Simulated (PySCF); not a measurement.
[Ce(Cp)Cl2]+ at several levels of theory

Computed with PySCF 2.14.0 (density fitting, no spin-orbit coupling) at the geometry relaxed with PBE0:

```xyz
13
[Ce(Cp)Cl2]+ (singlet)
Ce   -0.0044   -0.0218   -0.2508
C     1.1656    0.3097    2.1211
C     0.0632    1.1998    2.1035
C    -1.1260    0.4297    2.1237
C    -0.7577   -0.9390    2.1294
C     0.6562   -1.0129    2.1262
H     2.2208    0.5907    2.1253
H     0.1207    2.2913    2.1106
H    -2.1463    0.8190    2.1303
H    -1.4475   -1.7864    2.1459
H     1.2536   -1.9279    2.1418
Cl    2.0420    0.0232   -1.5728
Cl   -2.0400    0.0246   -1.5895
```

| level | basis | state | HOMO (eV) | gap (eV) | charge on Ce1 (e) | population of f-type functions on Ce1 (core shells left out) | dipole about the centre of mass (D) | largest force component (eV/Å) |
| --- | --- | --- | --- | --- | --- | --- | --- | --- |
| PBE0 | Ce def2-SVP with ECP28, C def2-SVP, H def2-SVP, Cl def2-SVP | singlet | -12.30 | 3.36 | 1.04 | 0.90 | 4.02 | 0.01 |
| B3LYP | the same | singlet | -12.00 | 2.88 | 0.99 | 0.95 | 3.98 | 0.33 |

Charges are Mulliken's, which hang on the basis. The relaxation used the grid (50, 194), these runs (75, 302) or, all-electron (x2c bases, spin-free X2C Hamiltonian), (99, 590).

What does TPSSh with Ce def2-SVP with ECP28, C def2-SVP, H def2-SVP, Cl def2-SVP give here?

state singlet, HOMO (eV) -11.66, gap (eV) 2.13, charge on Ce1 (e) 1.04, population of f-type functions on Ce1 (core shells left out) 0.98, dipole about the centre of mass (D) 4.10, largest force component (eV/Å) 0.30. Time: 85 s on 4 threads of Intel(R) Xeon(R) Processor @ 2.50GHz (Skylake/Cascade Lake), on a shared host, from an already converged density.

No frequency check is given that shows the relaxed geometry to be a minimum. No other spin state of this charge was computed.
